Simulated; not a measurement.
Spin states of [RuCl4]−, started tetrahedral. Each multiplicity (2, 4, 6) was relaxed separately from this start (or a copy with other small noise):

```xyz
5

Ru    -0.0140     0.0143     0.0113
Cl    -0.0407     0.0113     2.4409
Cl     2.3601    -0.0914    -0.7647
Cl    -1.1481     2.0299    -0.8624
Cl    -1.1573    -1.9641    -0.8250
```

Charge -1. Energies are electronic, without zero-point terms. Only these multiplicities were tried. The multiplicity alone is fixed; the spatial state is the one that the search reached.

Problem. Give the order of the spin states from PBE0/def2-TZVPD with def2 ECPs (unrestricted).

Solution. Quartet < sextet < doublet. The quartet lies lowest; the sextet follows 3.3 kcal/mol above it.

```json
[
 {"state": "doublet", "ΔE (kcal/mol)": "12.2", "<S²>": "0.79", "point group": "C2v", "bonding": "same bonds, four-coordinate with largest angles of 144° and 108°", "Hessian": "minimum"},
 {"state": "quartet", "ΔE (kcal/mol)": "0.0", "<S²>": "3.77", "point group": "D2d", "bonding": "same bonds, square planar", "Hessian": "very flat minimum (lowest mode 10 cm⁻¹; its symmetry is not resolved)"},
 {"state": "sextet", "ΔE (kcal/mol)": "3.3", "<S²>": "8.76", "point group": "Td", "bonding": "same bonds, tetrahedral", "Hessian": "minimum"}
]
```

- doublet: distances Ru1–Cl2 2.226 Å, Ru1–Cl3 2.285 Å, Ru1–Cl4 2.286 Å, Ru1–Cl5 2.226 Å; angles at Ru1 100, 100, 101, 101, 108, 144°.
- quartet: distances Ru1–Cl2 2.284 Å, Ru1–Cl3 2.284 Å, Ru1–Cl4 2.284 Å, Ru1–Cl5 2.283 Å; angles at Ru1 90, 90, 90, 90, 175, 175°.
- sextet: distances Ru1–Cl2 2.339 Å, Ru1–Cl3 2.339 Å, Ru1–Cl4 2.339 Å, Ru1–Cl5 2.339 Å; angles at Ru1 109, 109, 109, 109, 109, 109°.

Spin–orbit coupling is left out, which matters for heavy atoms.
